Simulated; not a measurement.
The bohrium ion Bh4+, configuration [Rn] 5f14 6d3.

Method: scalar-relativistic Kohn-Sham, r2SCAN, spin-polarised, spherical densities, finite nucleus; open shells are filled with parallel spins first (spin-orbit coupling, left out, can overturn this in heavy ions); meta-GGA in the generalised Kohn-Sham scheme; Fermi nuclear charge, rms radius 5.97 fm (estimated from 0.836 A^(1/3) + 0.57 fm); computed with a radial shooting solver on a logarithmic mesh with Libxc functionals.

Energy parts (eV):
total: -1128776.49
kinetic: 1439804.80
electron-nucleus: -2955520.45
Hartree: 403912.81
exchange-correlation: -16973.65

Orbitals (lengths in bohr, moments of r in powers of bohr; r(max) is where P^2 peaks; r(90%) holds 90 % of the orbital's charge):
orbital  occ.  eigenvalue (eV)    r(max)      <r>  r(90%)       <r^4>
1s up       1        -170079.3  0.005937  0.01069  0.0202   8.311e-08
1s down     1        -170079.3  0.005937  0.01069  0.0202   8.311e-08
2s up       1        -33936.35   0.03746  0.04482  0.0707  0.00001044
2s down     1        -33936.20   0.03746  0.04482  0.0707  0.00001044
2p up       3        -26307.42   0.03389  0.04411  0.0725  0.00001161
2p down     3        -26307.30   0.03389  0.04411  0.0725  0.00001161
3s up       1        -9021.236    0.1076   0.1164   0.172   0.0003685
3s down     1        -9021.228    0.1076   0.1164   0.172   0.0003685
3p up       3        -6965.684    0.1146   0.1246   0.187   0.0005120
3p down     3        -6965.672    0.1146   0.1246   0.187   0.0005120
3d up       5        -5588.983   0.09472   0.1146   0.177   0.0004085
3d down     5        -5588.910   0.09472   0.1146   0.177   0.0004085
4s up       1        -2543.160    0.2385   0.2488   0.355    0.006953
4s down     1        -2543.079    0.2385   0.2488   0.355    0.006953
4p up       3        -1875.163    0.2629   0.2754   0.397     0.01072
4p down     3        -1875.110    0.2629   0.2754   0.397     0.01072
4d up       5        -1348.172    0.2655   0.2845   0.419     0.01310
4d down     5        -1348.093    0.2655   0.2845   0.419     0.01310
4f up       7        -840.9496    0.2254   0.2720   0.415     0.01242
4f down     7        -840.8662    0.2254   0.2720   0.415     0.01242
5s up       1        -656.3336    0.4802   0.4983   0.701      0.1069
5s down     1        -656.0590    0.4802   0.4983   0.701      0.1070
5p up       3        -439.0081    0.5435   0.5704   0.808      0.1880
5p down     3        -438.7978    0.5436   0.5705   0.808      0.1882
5d up       5        -251.4898    0.6000   0.6493   0.938      0.3386
5d down     5        -251.3302    0.6002   0.6492   0.938      0.3376
5f up       7         -78.9551    0.6846   0.8284    1.27       1.171
5f down     7         -78.4889    0.6842   0.8218    1.26       1.109
6s up       1        -141.3749    0.9787    1.057    1.49       2.198
6s down     1        -140.4650    0.9758    1.049    1.48       2.119
6p up       3         -86.9901     1.189    1.316    1.88       5.414
6p down     3         -84.8061     1.179    1.298    1.85       5.117
6d up       3         -43.3955     1.562    1.802    2.63       20.38
6d down     0         -39.9291     1.536    1.793    2.64       20.64

The highest occupied level is 6d up at -43.395 eV. Summed over all electrons, <r^2> = 46.75 bohr^2, which gives a Langevin (diamagnetic) susceptibility term of -37 x 10^-6 cm^3/mol. Spin moment in Bohr magnetons: 3.

Run on one thread of a shared host, so times are rough (Arm Neoverse V2): 0.29 s of CPU time, 0.29 s wall, 11 iterations on 2228 mesh points.
